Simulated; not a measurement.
All-electron atom: U64+ in [Ar] 3d10 (the NIST ground configuration). Calculated with a radial shooting solver on a logarithmic mesh with Libxc functionals: scalar-relativistic Kohn-Sham, LDA (Slater exchange, VWN5 correlation), spin-polarised, spherical densities, finite nucleus; Fermi nuclear charge, rms radius 5.8571 fm.

Unscreened Slater integrals over Kohn-Sham orbitals (hartree). They are taken over the spin-up orbitals.

| integral | value |
|---|---|
| F0(3d,3d) | 6.7689 |
| F2(3d,3d) | 3.4794 |
| F4(3d,3d) | 2.2460 |
| F0(3d,3p) | 6.3288 |
| F2(3d,3p) | 3.0419 |
| G1(3d,3p) | 3.2933 |
| G3(3d,3p) | 2.1901 |
| F0(3d,3s) | 6.4021 |
| G2(3d,3s) | 2.6843 |
| F0(3d,2p) | 8.6115 |
| F2(3d,2p) | 2.5405 |
| G1(3d,2p) | 2.3657 |
| G3(3d,2p) | 1.3594 |
| F0(3p,3p) | 6.0791 |
| F2(3p,3p) | 3.0302 |
| F0(3p,3s) | 6.1287 |
| G1(3p,3s) | 4.0036 |
| F0(3p,2p) | 8.0934 |
| F2(3p,2p) | 2.0274 |
| G0(3p,2p) | 0.82107 |
| G2(3p,2p) | 0.90096 |
| F0(3s,3s) | 6.1926 |
| F0(3s,2p) | 8.1009 |
| G1(3s,2p) | 0.83662 |
| F0(2p,2p) | 17.136 |
| F2(2p,2p) | 8.0390 |

Time and hardware: the run behind this took 0.14 s of wall time on one thread (processor not recorded).
